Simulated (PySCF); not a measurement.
## Correlation energy of Fl (flerovium, neutral)

Starting occupation: [Rn] 5f14 6d10 7s2 7p2, 7p1/2 with m_j = -1/2, +1/2. Computed with PySCF 2.14 in dyall-v3z with one added diffuse shell each of s, p, d, f type (31s30p21d14f, 324 functions), with X2C-1e with screened-nucleus spin-orbit coupling, Gaussian nucleus. Frozen: [Xe] 4f14 5d10 5f14; 22 electrons correlated; the 294 highest virtual spinors left out.

MP2 pair energies summed by pair of shells (mhartree):

```csv
pair,energy,share (%)
6d3/2-6d5/2,-116.19,20.2
6d5/2-6d5/2,-83.27,14.5
6d5/2-7s1/2,-49.33,8.6
6d5/2-6p3/2,-39.50,6.9
6d3/2-6d3/2,-34.24,6.0
6d3/2-7s1/2,-31.10,5.4
6d3/2-6p3/2,-29.52,5.1
6d5/2-7p1/2,-28.08,4.9
6d3/2-7p1/2,-17.67,3.1
6d5/2-6p1/2,-15.01,2.6
6p3/2-6p3/2,-13.85,2.4
6d3/2-6p1/2,-12.10,2.1
6p1/2-6p3/2,-12.03,2.1
7p1/2-7s1/2,-11.60,2.0
6p3/2-7s1/2,-11.02,1.9
6p3/2-6s1/2,-10.65,1.9
6d5/2-6s1/2,-10.10,1.8
7s1/2-7s1/2,-8.99,1.6
7p1/2-7p1/2,-8.70,1.5
6d3/2-6s1/2,-7.43,1.3
6p3/2-7p1/2,-6.89,1.2
6p1/2-6s1/2,-4.68,0.8
6p1/2-6p1/2,-3.05,0.5
6p1/2-7s1/2,-2.73,0.5
6s1/2-6s1/2,-2.46,0.4
6s1/2-7s1/2,-1.46,0.3
6p1/2-7p1/2,-1.43,0.3
6s1/2-7p1/2,-0.71,0.1
```

Total MP2 correlation energy: -573.80 mhartree.

The virtual space was cut to 110 spinors, which keep -565.13 of the -573.80 mhartree of MP2 correlation.

```tsv
level	correlation energy (mhartree)
CCSD	-522.02
```

Diagnostics: T1 = 0.0056, largest double amplitude 0.052.

**Question.** Is a single reference adequate?

**Answer.** Yes: T1 lies below 0.03 and no double amplitude reaches 0.07.

This basis was not built for core-valence correlation, so the inner-shell part is incomplete.

Of two timed runs behind this, the shorter needed 94 s of wall time and the longer 3.6 min, on 8 threads of Intel Xeon Platinum 8488C. The hosts were shared with other jobs, which can slow a run. Work shared with other runs, such as the integrals, isn't counted.
